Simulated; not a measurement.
Results of a calculation; reference values are marked as such.
Species: Pa79+. Configuration: [Ne] 3s2. Level of theory: non-relativistic Kohn-Sham, LDA (Slater exchange, Perdew-Wang correlation), spin-unpolarised, spherical densities, point nucleus; relativity is left out, which matters for an element this heavy (a radial shooting solver on a logarithmic mesh with Libxc functionals).

Radial electron density D(r) = 4 pi r^2 rho(r):

| r (bohr) | D(r) (e/bohr) |
|---|---|
| 0.001463 | 11.21 |
| 0.001816 | 16.19 |
| 0.002254 | 23.02 |
| 0.002797 | 32.13 |
| 0.003472 | 43.77 |
| 0.004309 | 57.92 |
| 0.005348 | 73.91 |
| 0.006637 | 90.22 |
| 0.008237 | 104.4 |
| 0.01031 | 113.6 |
| 0.01279 | 114.7 |
| 0.01587 | 108.6 |
| 0.0197 | 99.92 |
| 0.02445 | 96.57 |
| 0.03035 | 105.2 |
| 0.03766 | 123.4 |
| 0.04674 | 136.9 |
| 0.05801 | 128.0 |
| 0.072 | 93.55 |
| 0.08936 | 52.51 |
| 0.1109 | 27.86 |
| 0.1387 | 20.82 |
| 0.1722 | 16.20 |
| 0.2137 | 8.085 |
| 0.2652 | 2.156 |
| 0.3292 | 0.2721 |
| 0.4086 | 0.01404 |
| 0.5071 | 0.0002448 |

D(r) has 2 maxima, at r = 0.0118, 0.0486 bohr, and minima at 0.0237 bohr, inside which lie 2.08 electrons.

Cost: the calculation behind this took 0.03 s on one thread (processor not recorded).
